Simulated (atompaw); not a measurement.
PBE PAW (atompaw) dataset for Ac, scalar-relativistic all-electron reference.

The input file (atompaw 4.2.0.5):

```
Ac 89
GGA-PBE scalarrelativistic loggrid 2001 logderivrange -5 5 251
7 7 6 4 0 0
7 1 0
6 2 1
0 0 0
c
c
c
c
c
v
v
c
c
c
c
v
v
c
c
c
v
c
3
3.00 2.75 2.35 2.15
n
n
y
1.95
n
y
0.45
y
3.2
n
custom polynom2 7 10 vanderbiltortho gaussian
bessel
2.15
2.55
3.00
3.00
3.00
3.00
3.00
3.00
PWSCFOUT
UPFDX 0.0125d0 UPFXMIN -7.d0 UPFZMESH 89.d0
END
```

Command:

```bash
atompaw < Ac.input > Ac.log
```

Resulting log (summary file):

```
[... start of the log left out ...]
         rc =    3.0072825035512536
        irc =         1527
   rc_shape =    2.7675769937134005
    rc_vloc =    2.3602426183581198
    rc_core =    2.1571265738275387
   Vloc: truncated form - Vps(r)=A.sin(qr)/r for r<rc
   Projector type: improved polynomial pseudization + Vanderbilt ortho.
   Gaussian compensation charge shape with gausstol =   1.0000E-04

 Number of basis functions     8
 No.   n  nodes  l      Energy         Cp coeff         Occ
  1    6    5    0   -0.2983174E+01 -0.6116181E+01  0.2000000E+01
  2    7    6    0   -0.2899575E+00  0.2059375E+02  0.2000000E+01
  3    6    4    1   -0.1478898E+01  0.2430826E+01  0.6000000E+01
  4    7    5    1   -0.8704323E-01 -0.5197999E+02  0.0000000E+00
  5    6    3    2   -0.1655407E+00 -0.3225038E+00  0.1000000E+01
  6  999    4    2    0.1950000E+01 -0.3480200E-01  0.0000000E+00
  7  999    1    3    0.4500000E+00  0.6385594E+00  0.0000000E+00
  8  999    2    3    0.3200000E+01 -0.5979419E-01  0.0000000E+00

 Eigenvalues of overlap operator (in the basis of projectors):
    1       -5.20161363E-01
    2        7.33646895E-01
    3        2.01351179E+00
    4        2.38029950E+00
    5        7.02972040E+01
    6        1.06055106E+03
    7        1.91578536E+03
    8        6.38968996E+03

The overlap operator has at least one negative eigenvalue!
It might be not positive definite...
Program is stopping.
This probably means that your projectors are too similar
or that your PAW basis is incomplete.
Advice: try to change your input parameters (f.i. : reference energies).
```

The run stopped because the overlap operator built from these waves and projectors is not positive definite.

The run took about 18 s on one core of a shared server CPU.
